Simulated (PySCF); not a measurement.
# Telling isomers of C5H8O3 apart by NMR

Relativity neglected, gas phase, fast rotation and ring inversion assumed for equivalent nuclei, a single conformation. Coordinates at the GFN2-xTB level; σ from GIAO-PBE0/pcSseg-1; PySCF 2.14.0 with density-fitted response routines.

References, each an isolated molecule treated in the same way: $^{1}$H and $^{13}$C vs TMS. Where no couplings were computed, multiplicities follow the n + 1 count of equivalent neighbours, and m marks all less simple cases (inequivalent or close neighbours, rings, F or P nearby). Shifts are as computed. Against solution values, carbons near 30 ppm lie about +3 ppm off and those near 130 ppm about +5 ppm. Of 1211 compounds with measured shifts, 218 miss one by over three times the rms of a fit or turn the order of signals round; such compounds aren't used in these exercises.

(1) Tabulate the signals of `CO[C@@H](C)OC=C=O`, `C=CCOC(=O)OC` and their relative energies.

(2) What is the quickest way to tell CO[C@@H](C)OC=C=O from C=CCOC(=O)OC?

## Answers

(1) 
| SMILES | carbon types | δC | δH | E rel. (kcal/mol) |
| --- | --- | --- | --- | --- |
| CO[C@@H](C)OC=C=O | 1×C 2×CH 2×CH3 | 254.8, 106.1, 79.4, 58.1, 21.2 | 6.70 (s, 1H), 4.04 (q, 1H), 3.69 (s, 3H), 1.29 (d, 3H) | 40.1 |
| C=CCOC(=O)OC | 1×C 1×CH 2×CH2 1×CH3 | 163.4, 142.2, 118.9, 70.5, 56.1 | 6.06 (m, 1H), 5.56 (m, 1H), 5.50 (m, 1H), 4.90 (d, 2H), 4.01 (s, 3H) | 0.0 |

Energies are electronic energies at PBE0/pcSseg-1 on these geometries, without zero-point or thermal terms, each for the one conformer computed, which needn't be the lowest.

(2) Both give the same number of carbon signals, but DEPT or the intensities differ. The first has a central carbon of a ketene (C) at 254.8 ppm, the second a carbonate carbon (C) at 163.4 ppm. In the proton spectra the most deshielded non-exchanging signals are 6.70 (s, 1H) and 6.06 (m, 1H).

Of two timed runs behind this (PBE0/pcSseg-1 NMR shielding; inputs of 16 atoms), the shorter took 18 s of wall time and the longer 36 s, on one thread of Intel Xeon 6975P-C (where recorded). Some hosts were shared, so the times are rough.
